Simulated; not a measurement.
```yaml
crystal:
  periodic: [false, false, false]
  atoms:
    - {symbol: Zr, position_ang: [-0.380117, 0.106238, 0.010674]}
    - {symbol: O, position_ang: [-1.763703, -1.077071, 0.668029]}
    - {symbol: C, position_ang: [-2.757730, -1.932306, 1.142155]}
    - {symbol: O, position_ang: [-1.050691, 1.825948, -0.572616]}
    - {symbol: C, position_ang: [-1.547124, 3.061944, -0.985716]}
    - {symbol: O, position_ang: [0.690624, -0.765371, -1.409045]}
    - {symbol: Si, position_ang: [2.297588, -1.221357, -1.532656]}
    - {symbol: O, position_ang: [3.092107, -0.815091, -0.110805]}
    - {symbol: Si, position_ang: [2.698168, -0.092239, 1.352164]}
    - {symbol: O, position_ang: [1.073593, 0.315663, 1.339158]}
    - {symbol: H, position_ang: [-2.566142, -2.983199, 0.824958]}
    - {symbol: H, position_ang: [-3.761284, -1.637550, 0.757330]}
    - {symbol: H, position_ang: [-2.802381, -1.917026, 2.255529]}
    - {symbol: H, position_ang: [-1.163091, 3.883990, -0.339843]}
    - {symbol: H, position_ang: [-1.242623, 3.285192, -2.033381]}
    - {symbol: H, position_ang: [-2.660030, 3.086139, -0.941696]}
    - {symbol: H, position_ang: [2.392199, -2.706342, -1.724580]}
    - {symbol: H, position_ang: [2.948977, -0.490623, -2.669619]}
    - {symbol: H, position_ang: [3.532755, 1.144048, 1.513353]}
    - {symbol: H, position_ang: [2.968927, -1.070986, 2.456616]}
basis:
  gaussian: {orbitals: def2-SVPD, fitting: {mean_field: def2-universal-jkfit}}
hamiltonian: {xc: {name: r2SCANh}, dispersion: d3bjatm}
scf: {omitted_lower_state_checks: [starts]}
output: {forces: true}
```

```sh
$ dft run in.yaml --threads 2 --pin off --events-out ev --progress --plain --max-ram 20480MiB --backend cuda --devices 0, --max-vram 18GiB
```

It prints (some lines left out):

```
Functional definition: r2SCANh
  name "r2SCANh"
  cite "Bursch, Neugebauer, Ehlert & Grimme, J. Chem. Phys. 156, 134105 (2022) doi:10.1063/5.0086040"
  cite "Furness, Kaplan, Ning, Perdew & Sun, J. Phys. Chem. Lett. 11, 8208 (2020) doi:10.1021/acs.jpclett.0c02405"
  cite "Furness, Kaplan, Ning, Perdew & Sun, J. Phys. Chem. Lett. 11, 9248 (2020) doi:10.1021/acs.jpclett.0c03077"
  parent r2scan
  parameter a = 0.1
  parameter k0 = 0.174
  parameter k1 = 0.065
  parameter a1 = 4.9479
  exchange = (1 - a)*r2scan_x(k0 = k0, k1 = k1, a1 = a1) + a*exact_x
  correlation = r2scan_c
these checks for a lower state are left out or cut short: starts
1226 factors; integrals over basis functions are off by at most 3.2e-1 eV
mean field evaluation 1: about -29471.9313 eV, gradient 1.2e2 eV
mean field evaluation 2: about -29354.7285 eV, gradient 2.7e2 eV
mean field evaluation 4: about -29496.7474 eV, gradient 1.6e1 eV
mean field evaluation 8: about -29497.2976 eV, gradient 1.6e-1 eV
mean field evaluation 16: about -29497.3020 eV, gradient 5.5e-5 eV
mean field -29497.30204095 eV, -1084.0058560154 hartree, gradient 5.5e-5 eV, S^2 0.000000; 0 other end points of the search recorded, 0 dependent functions left out
the calculation of the forces begins
reference -29497.30206638 eV, -1084.0058569500 hartree; 51, 51 occupied and 266, 266 virtual orbitals, 1226 factors
Total energy: -29497.47502703 eV, -1084.0122131366 hartree
Atom 0 at    -0.380117     0.106238     0.010674 Å, force     0.074021    -0.018314    -0.002938 eV/Å
Atom 1 at    -1.763703    -1.077071     0.668029 Å, force    -0.105915    -0.074557     0.045221 eV/Å
Atom 2 at    -2.757730    -1.932306     1.142155 Å, force    -0.244374    -0.214854     0.117214 eV/Å
Atom 3 at    -1.050691     1.825948    -0.572616 Å, force    -0.066015     0.122185    -0.036345 eV/Å
Atom 4 at    -1.547124     3.061944    -0.985716 Å, force    -0.112878     0.291680    -0.097664 eV/Å
Atom 5 at     0.690624    -0.765371    -1.409045 Å, force     0.401961    -0.063652     0.086335 eV/Å
Atom 6 at     2.297588    -1.221357    -1.532656 Å, force    -0.161305     0.091252     0.124607 eV/Å
Atom 7 at     3.092107    -0.815091    -0.110805 Å, force    -0.274841     0.072923     0.008965 eV/Å
Atom 8 at     2.698168    -0.092239     1.352164 Å, force    -0.194059     0.004352    -0.113780 eV/Å
Atom 9 at     1.073593     0.315663     1.339158 Å, force     0.373210    -0.144929    -0.111346 eV/Å
Atom 10 at    -2.566142    -2.983199     0.824958 Å, force    -0.020356     0.425152     0.087028 eV/Å
Atom 11 at    -3.761284    -1.637550     0.757330 Å, force     0.417337    -0.059379     0.114298 eV/Å
Atom 12 at    -2.802381    -1.917026     2.255529 Å, force     0.070810     0.041655    -0.427190 eV/Å
Atom 13 at    -1.163091     3.883990    -0.339843 Å, force    -0.105483    -0.351942    -0.194870 eV/Å
Atom 14 at    -1.242623     3.285192    -2.033381 Å, force    -0.080836    -0.146328     0.377738 eV/Å
Atom 15 at    -2.660030     3.086139    -0.941696 Å, force     0.415204    -0.079400     0.008276 eV/Å
Atom 16 at     2.392199    -2.706342    -1.724580 Å, force    -0.026527     0.279794     0.061716 eV/Å
Atom 17 at     2.948977    -0.490623    -2.669619 Å, force    -0.126677    -0.115866     0.232050 eV/Å
Atom 18 at     3.532755     1.144048     1.513353 Å, force    -0.167254    -0.228347    -0.054729 eV/Å
Atom 19 at     2.968927    -1.070986     2.456616 Å, force    -0.066023     0.168573    -0.224584 eV/Å
Dipole moment:    -0.507699     0.131871     0.020986 e Å
Checks for a lower state left out: starts
```

Run time 6 s (2 threads of AMD EPYC 7R13 on a shared host and a share (18 GiB) of an NVIDIA H100 80GB HBM3), peak host memory 0.89 GiB.

In the def2 sets Zr takes a core potential; there is no spin–orbit coupling.
